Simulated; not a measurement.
One change: `N=CCCl` becomes `BCC=N`.

PBE0-D4/def2-TZVP geometries, multiplicity 1. Each molecule was computed in one conformer, which needn't be the lowest.

```json
{"property": "ideal-gas entropy at 298 K and 1 bar (rigid rotor, harmonic PBE0-D4/def2-TZVP) / J/(mol·K)", "`N=CCCl`": "291"}
{"property": "zero-point energy (PBE0-D4/def2-TZVP) / kJ/mol", "`N=CCCl`": "159.0"}
{"property": "HOMO energy (B3LYP/def2-TZVPP) / eV", "`N=CCCl`": "-7.73"}
{"property": "HOMO–LUMO gap (ωB97M-V/def2-TZVPP) / eV", "`N=CCCl`": "12.36"}
{"property": "HOMO–LUMO gap (B3LYP/def2-TZVPP) / eV", "`N=CCCl`": "7.13"}
{"property": "size of the dipole moment (ωB97M-V/def2-TZVPP) / D", "`N=CCCl`": "2.49"}
```

(1) Give the same properties after the change, and the shifts. (An estimate is asked.)

Answers

(1) The calculation gave: 
| property | `BCC=N` | shift |
| --- | --- | --- |
| ideal-gas entropy at 298 K and 1 bar (rigid rotor, harmonic PBE0-D4/def2-TZVP) / J/(mol·K) | 296 | 5 |
| zero-point energy (PBE0-D4/def2-TZVP) / kJ/mol | 207.3 | 48.3 |
| HOMO energy (B3LYP/def2-TZVPP) / eV | -7.32 | 0.41 |
| HOMO–LUMO gap (ωB97M-V/def2-TZVPP) / eV | 10.23 | -2.13 |
| HOMO–LUMO gap (B3LYP/def2-TZVPP) / eV | 5.44 | -1.69 |
| size of the dipole moment (ωB97M-V/def2-TZVPP) / D | 2.44 | -0.05 |

With PBE0 the HOMO rises by 0.41 eV and the LUMO falls by 1.32 eV, so the gap narrows by about 1.73 eV. PBE moves the HOMO by 0.33 eV and ωB97M-V by 0.42 eV. The zero-point energy changes by 48.3 kJ/mol with +6 modes. Dipoles are sizes alone; their direction can turn.

B3LYP here is the variant with VWN-RPA as its local correlation; programs differ in this.

Positive LUMOs are unbound, so they and the gaps depend on the basis.

Wall-clock times of runs on species here (8 to 10 atoms): PBE0-D4/def2-TZVPP single point (2 runs), 2.6 to 3.2 s each; B97M-V/def2-TZVPP single point (2 runs), 9.5 to 11 s each; wB97M-V/def2-TZVPP single point (2 runs), 10 to 13 s each; PBE0-D4/def2-TZVP relaxation (2 runs), 20 to 67 s each; PBE0-D4/def2-TZVP vibrational analysis (2 runs), 96 s to 2.1 min each. They ran on 2 threads of Arm Neoverse V1. The hosts were shared, so the times are rough. The program was a development build.
